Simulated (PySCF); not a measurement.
GeI$_{3}$ (SMILES [I][Ge]([I])[I]), doublet, at a GFN2-xTB geometry (core potentials on I). Base run: DF-PBE/def2-SVP (PySCF).

PySCF was given this input:
```python
from pyscf import gto, scf, dft

mol = gto.Mole()
mol.atom = '''
    I     2.25206705   -0.94421030   -0.11161709
    Ge   -0.01119006    0.00978107    0.77507200
    I    -1.93899559   -1.47944112   -0.16537093
    I    -0.30631520    2.41774587   -0.19097999
'''
mol.basis = 'def2-svp'
mol.ecp = {'I': 'def2-svp'}
mol.spin = 1
mol.verbose = 4
mol.build()

mf = dft.UKS(mol)
mf.xc = 'pbe'
mf = mf.density_fit(auxbasis='def2-universal-jkfit')
mf.kernel()
mf.analyze()
```

The base run was repeated with changes; each row names its change, and settings that it needs were set with it.

| change | ΔE vs base (kcal/mol) | <S^2> | SCF cycles | outcome |
|---|---|---|---|---|
| base | 0.000 | 0.752 | 15 | converged |
| charge = 1; multiplicity = 3 | 204.3 | 2.003 | 21 | converged |
| charge = 2; multiplicity = 2 | - | - | 23 | not converged |
| charge = 0; multiplicity = 6 | - | - | 50 | not converged |
| reference = restricted open-shell | 0.276 | 0.750 | 16 | converged |
| charge = 0; multiplicity = 6; reference = restricted open-shell | - | - | 50 | not converged |
| charge = 0; multiplicity = 4 | - | - | 39 | not converged |
| charge = 1; multiplicity = 1 | 195.5 | 0.000 | 15 | converged |
| charge = -1; multiplicity = 1 | -73.8 | 0.000 | 13 | converged |

Open shells are given as the SCF converged; they aren't shown to be the lowest states, and a large step between rows can be another state.

All states are at the same geometry, so the differences are vertical. Another spin state of an ion may lie lower. Anions depend strongly on diffuse functions, and one that lies above the neutral species isn't bound at this level. A row whose <S^2> is well above S(S+1) is a mixture of spin states.
